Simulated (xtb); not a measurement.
Te(I)(iPr) (C3H7ITe), SMILES CC(C)[Te]I. All values are semi-empirical tight-binding results from xtb (GFN2-xTB unless named), good for trends rather than for accurate numbers. Geometry optimised at GFN2-xTB. The values are those of a single conformer.

Optimised geometry:

Bond lengths (Å): Te1–I2 2.676, Te1–C3 2.182, C3–C4 1.515, C3–C5 1.515, C3–H6 1.091, C4–H7 1.090, C4–H8 1.089, C4–H9 1.089, C5–H10 1.089, C5–H11 1.090, C5–H12 1.090. Bond angles (°): I2–Te1–C3 96.0, Te1–C3–C4 106.2, Te1–C3–C5 112.0, Te1–C3–H6 107.4, C4–C3–C5 111.7, C4–C3–H6 109.7, C5–C3–H6 109.7, C3–C4–H7 110.1, C3–C4–H8 110.8, C3–C4–H9 111.4, H7–C4–H8 107.9, H7–C4–H9 108.1, H8–C4–H9 108.5, C3–C5–H10 111.5, C3–C5–H11 109.9, C3–C5–H12 110.9, H10–C5–H11 107.8, H10–C5–H12 108.7, H11–C5–H12 108.1.
Charge 0, spin multiplicity 1.

Problem. Estimate the properties. (Estimate from the structure and the level; the computed values follow.)

Solution. 
```json
{
  "orbital_gap": "3.01 eV",
  "zero_point_energy": "58.4 kcal/mol",
  "G − E(el) at 298.15 K (modified RRHO)": "36.4 kcal/mol",
  "static polarisability (D4 model)": "108.8 bohr³",
  "solvation energy, GFN2-xTB/ALPB(water)": "-2.0 kcal/mol",
  "solvation energy, GFN2-xTB/ALPB(toluene)": "-7.0 kcal/mol"
}
```

Problem. Give the atomic charges and the Wiberg bond orders between heavy atoms. (Estimate from the structure and the level; the computed values follow.)

Solution. charges (e) Te1 0.09, I2 -0.08, C3 -0.03, C4 -0.09, C5 -0.09, H6 0.02, H7 0.03, H8 0.02, H9 0.02, H10 0.04, H11 0.03, H12 0.03. Bond orders Te1–I2 1.20, Te1–C3 0.92, C3–C4 1.04, C3–C5 1.03.
